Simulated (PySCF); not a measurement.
Bonds (- single, = double, # triple, : aromatic): C1-C2, C2=C3, C3-Si4, Si4-Si5, Si5-Si6, Si6-Si7, Si7-Si4. C1 carries H8, H9, H10; C2 carries H11; C3 carries H12; Si4 carries H13; Si5 carries H14, H15; Si6 carries H16, H17; Si7 carries H18, H19. Stereochemistry as in C/C=C/[SiH]1[SiH2][SiH2][SiH2]1. H14, H16, H18 are cis to C3 on the ring; H15, H17, H19 are trans to C3 on the ring.

PySCF 2.14 calculation with geometry from GFN2-xTB and σ from GIAO-PBE0/pcSseg-1; one averaged value for each set of equivalent atoms, single conformer, no relativistic terms, no solvent.

δ = σ(ref) − σ, references computed at the same level: TMS for $^{13}$C (σ = 186.93 ppm), $^{1}$H (σ = 31.72 ppm), $^{29}$Si (σ = 349.16 ppm).

```csv
atoms,nucleus,count,Hirshfeld charge,δ (ppm)
Si4,$^{29}$Si,1,0.18,-40.1
Si6,$^{29}$Si,1,0.14,?
H8/H9/H10,$^{1}$H,3,0.05,2.00
H11,$^{1}$H,1,0.04,?
Si5/Si7,$^{29}$Si,2,0.14,-90.8
H16,$^{1}$H,1,-0.08,4.14
H12,$^{1}$H,1,0.04,6.01
H17,$^{1}$H,1,-0.07,?
H15/H19,$^{1}$H,2,-0.08,4.18
H14/H18,$^{1}$H,2,-0.07,4.13
C3,$^{13}$C,1,-0.16,?
C2,$^{13}$C,1,-0.02,153.4
H13,$^{1}$H,1,-0.07,5.04
C1,$^{13}$C,1,-0.11,27.0
```

Task: Complete the table.

Result: 
- C3: 129.0 ppm, alkene CH; an sp2 carbon of a C=C bond
- H11: 6.46 ppm, hydrogen on an alkene CH; attached to an sp2 carbon and in the plane of the double bond
- H17: 4.06 ppm, hydrogen on a silicon bonded to 2 Si, in a 4-membered ring
- Si6: -101.0 ppm, silicon bonded to 2 Si, 2 H, in a 4-membered ring

Shifts are as computed. Against solution values, carbons near 30 ppm lie about +3 ppm off and those near 130 ppm about +5 ppm. Of 1211 compounds with measured shifts, 218 miss one by over three times the rms of a fit or turn the order of signals round; such compounds aren't used in these exercises.

The PBE0/pcSseg-1 NMR shielding run behind this (19 atoms in its input) needed 59 s of wall time on one thread of Arm Neoverse V1, with a peak memory of 0.92 GiB. The host was shared with other jobs, which can slow a run.
